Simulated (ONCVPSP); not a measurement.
# PBEsol ONCV dataset for protactinium (Pa), scalar-relativistic all-electron reference.

| Quantity | Value |
| --- | --- |
| Element | Pa (Z = 91) |
| Generator | ONCVPSP 4.0.1 |
| Type | optimised norm-conserving Vanderbilt (ONCV) |
| Functional | PBEsol |
| Relativity | scalar-relativistic |
| Frozen core | [Xe] 4f14 5d10 |
| Valence charge | 13 |
| Reference configuration | 5f2 6s2 6p6 6d1 7s1 (charge +1) |
| Partial waves | 6s+7s: rc 0.75 bohr, ncon 4, nbas 8, qcut 14.5 1/bohr, 2 projectors; 6p: rc 2.05 bohr, ncon 4, nbas 7, qcut 3.4 1/bohr, 2 projectors, debl 2 Ha; 6d: rc 2.80 bohr, ncon 4, nbas 7, qcut 3.4 1/bohr, 2 projectors, debl 0.4 Ha; 5f: rc 1.30 bohr, ncon 5, nbas 9, qcut 8 1/bohr, 2 projectors, debl 3.1 Ha |
| Local potential | polynomial inside 0.60 bohr (lpopt 1, dvloc0 0 Ha) |
| Core correction | Teter function, parameters optimised by the program |

Task: Does the generator finish with these settings?

Result: No. ONCVPSP 4.0.1 stopped with "ERROR pspot: first pseudo wave function has node, program will stop": the optimised pseudo-wave of the first projector has a node, so the radial equation cannot be inverted for a potential. The 6s radius of 0.75 bohr lies inside the outermost node of the all-electron wave at 0.80 bohr. It happened in the s channel.

Run time: the ONCVPSP run behind this lasted 0.35 s of wall time on one thread (processor not recorded).
